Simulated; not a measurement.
The cluster GeC₅: single points at one geometry.

```yaml
crystal:
  periodic: [false, false, false]
  atoms:
    - {symbol: Ge, position_ang: [-1.621558, 2.911968, 1.600089]}
    - {symbol: C, position_ang: [0.887407, -1.608592, -0.885391]}
    - {symbol: C, position_ang: [0.315059, -0.576850, -0.326493]}
    - {symbol: C, position_ang: [1.480778, -2.644276, -1.429580]}
    - {symbol: C, position_ang: [-0.249564, 0.448494, 0.238831]}
    - {symbol: C, position_ang: [-0.812132, 1.469246, 0.802544]}
basis:
  gaussian: {orbitals: def2-TZVPP, initial_orbitals: start.molden}
correlation: {method: ccsd_t}
scf: {omitted_lower_state_checks: [starts]}
output: {orbitals: {seedname: orbitals}}
```

The file start.molden holds the orbitals of an earlier run on this structure, at another level or in another basis.

```sh
$ dft run in.yaml --threads 4 --pin off --events-out ev --progress --plain --max-ram 4787MiB
```

It prints (some lines left out):

```
Functional definition: HF
1315 factors; integrals over basis functions are off by at most 5.4e-4 eV
mean field evaluation 1: about -61617.7398 eV, gradient 3.2e1 eV
mean field evaluation 2: about -61618.8942 eV, gradient 1.4e0 eV
mean field evaluation 4: about -61619.2615 eV, gradient 4.2e-2 eV
mean field evaluation 8: about -61619.2616 eV, gradient 1.5e-3 eV
mean field evaluation 16: about -61619.2615 eV, gradient 9.2e-2 eV
mean field evaluation 32: about -61596.1957 eV, gradient 3.7e1 eV
mean field evaluation 64: about -61607.2575 eV, gradient 2.3e1 eV
mean field evaluation 96: about -61608.5369 eV, gradient 3.3e1 eV
mean field -61619.26155418 eV, -2264.4660950806 hartree, gradient 8.4e-10 eV, S^2 0.000000; 1 other end points of the search recorded, 0 dependent functions left out; unrestricted orbitals would lower it
mean field evaluation 128: about -61617.3954 eV, gradient 8.2e0 eV
mean field evaluation 160: about -61619.2616 eV, gradient 3.0e-3 eV
mean field evaluation 192: about -61619.2615 eV, gradient 2.6e-4 eV
mean field evaluation 224: about -61620.7785 eV, gradient 5.0e-3 eV
mean field evaluation 256: about -61619.7509 eV, gradient 1.3e0 eV
mean field evaluation 288: about -61619.2616 eV, gradient 3.5e-5 eV
mean field evaluation 320: about -61619.2616 eV, gradient 1.5e-4 eV
determinant -61619.26155418 eV, -2264.4660950806 hartree, with singles and doubles -61645.10103004 eV, -2265.4156783039 hartree
determinant -61619.26145653 eV, -2264.4660914920 hartree, with singles and doubles -61645.10091810 eV, -2265.4156741899 hartree
determinant -61619.26155418 eV, -2264.4660950806 hartree, with singles and doubles -61644.90518725 eV, -2265.4084812138 hartree
determinant -61619.26145653 eV, -2264.4660914920 hartree, with singles and doubles -61644.90507599 eV, -2265.4084771253 hartree
mean field evaluation 352: about -61619.2616 eV, gradient 1.8e-7 eV
unrestricted determinant -61620.77860736 eV, -2264.5218457566 hartree, S^2 1.9897
14 core orbitals not correlated: weight in the atoms' cores, before any rotation towards them, 1.000 or more for the frozen orbitals, at most 0.000 for the correlated occupied ones
reference -61619.26155418 eV, -2264.4660950806 hartree; 17, 17 occupied and 172, 172 virtual orbitals, 1315 factors
second order -25.57656932 eV of doubles, -0.00000000 eV of singles
cycle   1  -25.64363886 eV  change   -5.8e-6 eV  update   3.7e-6
perturbative correction -1.85224547 eV, -0.0680687654 hartree
Total energy: -61646.75743851 eV, -2265.4765501923 hartree
Checks for a lower state left out: starts
```

It took 3.4 min on 4 threads of Arm Neoverse V2 on a shared host, peak host memory 2.8 GiB.

As the first input, with `gaussian: {orbitals: def2-TZVP, initial_orbitals: start.molden}`, `hamiltonian: {xc: {name: B2PLYP}}` and without the key `correlation`, `output` (abridged; 31 s):

```
Functional definition: B2PLYP
mean field evaluation 16: about -61673.5404 eV, gradient 2.6e-3 eV
mean field -61673.54041279 eV, -2266.4608063429 hartree, gradient 9.2e-10 eV, S^2 0.000000; unrestricted orbitals would lower it
14 core orbitals not correlated: weight in the atoms' cores, before any rotation towards them, 1.000 or more for the frozen orbitals, at most 0.000 for the correlated occupied ones
second order -32.72679139 eV of doubles, -0.00000000 eV of singles
Total energy: -61682.37681900 eV, -2266.7855382817 hartree
Checks for a lower state left out: starts
```

First input, but with `gaussian: {orbitals: def2-TZVP, initial_orbitals: start.molden}`, `correlation: {method: mp2}` (abridged; 11 s):

```
Functional definition: HF
mean field evaluation 16: about -61619.2615 eV, gradient 9.2e-2 eV
mean field -61619.26155418 eV, -2264.4660950806 hartree, gradient 8.4e-10 eV, S^2 0.000000; unrestricted orbitals would lower it
mean field evaluation 32: about -61619.0536 eV, gradient 4.7e0 eV
14 core orbitals not correlated: weight in the atoms' cores, before any rotation towards them, 1.000 or more for the frozen orbitals, at most 0.000 for the correlated occupied ones
second order -25.57656932 eV of doubles, -0.00000000 eV of singles
Total energy: -61644.83812350 eV, -2265.4060166665 hartree
Checks for a lower state left out: starts
```

Geometry: PBE-D4/def2-SVP.

Correlated methods freeze 14 core orbitals; core or outer-core shells of Ge are correlated, in sets that lack core-valence functions. At CCSD(T)/def2-TZVPP T1 of the charge 0 singlet is large (up to 0.022), so the single-reference result is doubtful. At CCSD(T)/def2-TZVPP, B2PLYP/def2-TZVP, MP2/def2-TZVP the restricted singlet (for correlated methods, its reference) is unstable: a solution with broken spin symmetry lies lower. The structure comes from a short search, and lower isomers may exist.
